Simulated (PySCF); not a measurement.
Two species compared at the same levels of theory.

First species: TMS-CH2F, C4H11FSi.
SMILES: `C[Si](C)(C)CF`

Second species: CBr₃F.
SMILES: `FC(Br)(Br)Br`

Levels: B97-2/pcSseg-2 for dipole moment, HOMO energy, LUMO energy and HOMO–LUMO gap; PBE0-D3(BJ)/def2-TZVP for rotational constant A and rotational constant C. Geometries: PBE0-D3(BJ)/def2-TZVP. Each structure is a single optimised conformer of the isolated species, non-relativistic unless stated; the electronic structure was computed with PySCF and density fitting.

The conformers computed, where there is a choice (atom-mapped SMILES and torsion angles):
- `[CH3:1][Si:2]([CH3:3])([CH3:4])[CH2:5][F:6]`: C1–Si2–C5–F6 -56°

Problem. Which of the two has the higher dipole moment, and by how much?

Solution. The first: 1.92 D against 0.43 D, a difference of 1.49 D.

Problem. Which has the higher HOMO–LUMO gap?

Solution. The first: 8.17 eV against 5.78 eV, a difference of 2.39 eV.

Problem. Which has the higher HOMO energy?

Solution. The first: -7.78 eV against -8.08 eV, a difference of 0.30 eV.

Problem. Which of the two has the higher rotational constant A, and by how much?

Solution. The first: 3.076 GHz against 1.083 GHz, a difference of 1.993 GHz.

Problem. Which has the higher LUMO energy?

Solution. The first: 0.39 eV against -2.30 eV, a difference of 2.69 eV.

Problem. Which of the two has the higher rotational constant C, and by how much?

Solution. The first: 1.854 GHz against 0.635 GHz, a difference of 1.219 GHz.

On the first: The dipole equals about 6.4 × 10⁻³⁰ C·m (1 D = 3.33564 × 10⁻³⁰ C·m). Geometry: PBE0-D3(BJ)/def2-TZVP; no solvent, vibrations or thermal averaging.

On the second: A dipole of 0.43 D is allowed in C3v, and pure rotational transitions are dipole-allowed. The dipole equals about 1.4 × 10⁻³⁰ C·m (1 D = 3.33564 × 10⁻³⁰ C·m). Isolated species at its PBE0-D3(BJ)/def2-TZVP geometry, gas phase. Relativistic effects, spin–orbit coupling among them, are left out although an element past zinc is present.

Wall times with 5 to 17 atoms in the input: B97-2/pcSseg-2 NMR shielding (2 runs), 43 to 67 s each; PBE0-D3(BJ)/def2-TZVP geometry optimisation (2 runs), 2.8 to 3.6 min each. They ran on one thread of Arm Neoverse V1. This isn't a like-for-like benchmark. The hosts were shared, so the times are rough.
